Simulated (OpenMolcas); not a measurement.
Pa4+ in a ligand field

Pa4+ with 6 ligands (bromide) in octahedral coordination (Oh) at 2.81 Å. A charge of +0.333 e stands 2.6 Å behind each ligand. Ligand basis ANO-RCC-VDZP.
```
Pa    0.0000    0.0000    0.0000
Br    2.8100    0.0000    0.0000
Br    0.0000    2.8100    0.0000
Br   -2.8100    0.0000    0.0000
Br    0.0000   -2.8100    0.0000
Br    0.0000    0.0000    2.8100
Br    0.0000    0.0000   -2.8100
```

```yaml
Program: OpenMolcas 26.06
Method: CASSCF
Basis: ANO-RCC-VDZP [8s7p5d3f1g]
Scalar_Hamiltonian: DKH2, point nucleus
Active_space: 1 electron in 7 orbitals (5f)
State_averaging: 2S+1 = 2 odd, 7 roots
Spin-orbit_coupling: state interaction with AMFI integrals over the reference wave functions
```

The lowest spin-free states (labels of O, the rotations of Oh), above the lowest:

| State | Degeneracy | E (cm-1) | Free-ion L (%) |
| --- | --- | --- | --- |
| 2A2 | 1 | 0.0 | F (100) |
| 2T2 | 3 | 887.8 | F (100) |
| 2T1 | 3 | 2639 | F (100) |

The lowest levels with spin-orbit coupling:

```tsv
E (cm-1)	Degeneracy	Label	2S+1	J	|mJ| (%)	g
0.0	2	Γ7	2	2.57	3/2 (83)	1.28 1.28 1.28
1449	4	Γ8	2	2.52	1/2 (49)	
5859	2	Γ7	2	3.57	5/2 (75)	3.26 3.26 3.26
7109	4	Γ8	2	3.47	3/2 (37)	
7915	2	Γ6	2	3.44	1/2 (59)	2.50 2.50 2.50
```

Powder χT (cm3 K/mol): 0.155 at 2 K, 0.16 at 10 K, 0.182 at 50 K, 0.21 at 100 K, 0.265 at 200 K, 0.321 at 300 K. The effective moment at 300 K is 2.828 √(χT) = 1.60 μB.

Hund's rules give f1 the level 2F5/2 with g = 0.857, so an isolated free-ion multiplet has χT = g² J(J+1) / 8 = 0.804 cm3 K/mol. The computed 0.321 at 300 K differs by -60 %, through the field's splitting, the mixing of terms and any other multiplet in reach.

Stevens parameters of the J = 5/2 multiplet, which is 1449 cm-1 wide (cm-1, z along the main axis): B40 = 3.971e+00, B44 = 2.049e+01.

Metal share of the active 5f orbitals (Löwdin): 96, 96, 96, 98, 98, 98, 100 %; Mulliken charge of the metal 1.65.

No measured value stands beside these numbers; the geometry was imposed, not optimised, and the real ion may take another.

Cost: the OpenMolcas run behind this (7 atoms in its input) took 76 s of wall time on one thread of Intel Xeon Platinum 8375C (Ice Lake). The command was `OMP_NUM_THREADS=1 MOLCAS_MEM=2457 MOLCAS_PROJECT=a pymolcas a.inp > a.log`. The host was shared with other jobs, which can slow a run.
